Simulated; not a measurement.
Neutral zinc, configuration [Ar] 3d10 4s2.

Method: scalar-relativistic Kohn-Sham, PBEsol, spin-polarised, spherical densities, finite nucleus; Fermi nuclear charge, rms radius 3.9283 fm; computed with a radial shooting solver on a logarithmic mesh with Libxc functionals.

Energy parts (hartree):
part                       energy
total                 -1794.59208
kinetic                1822.95707
electron-nucleus      -4326.04284
Hartree                 778.56078
exchange-correlation    -70.06709

Orbitals (lengths in bohr, moments of r in powers of bohr; r(90%) holds 90 % of the orbital's charge):
orbital  occ.  eigenvalue (hartree)  r(90%)       <r^4>      <r>
1s          2             -349.7485  0.0899  0.00002989  0.05034
2s          2             -42.52883   0.350    0.006345   0.2264
2p          6             -36.87669   0.324    0.004699   0.1984
3s          2              -4.73778    1.02      0.4714   0.6815
3p          6              -3.05961    1.10      0.6460   0.7137
3d         10              -0.37370    1.61       4.045   0.9119
4s          2              -0.22043    4.09       121.6    2.642

The highest occupied level is 4s at -5.998 eV. Summed over all electrons, <r^2> = 32.84 bohr^2, which gives a Langevin (diamagnetic) susceptibility term of -26 x 10^-6 cm^3/mol.

Cost: the calculation behind this took 0.17 s of wall time on one thread (processor not recorded).
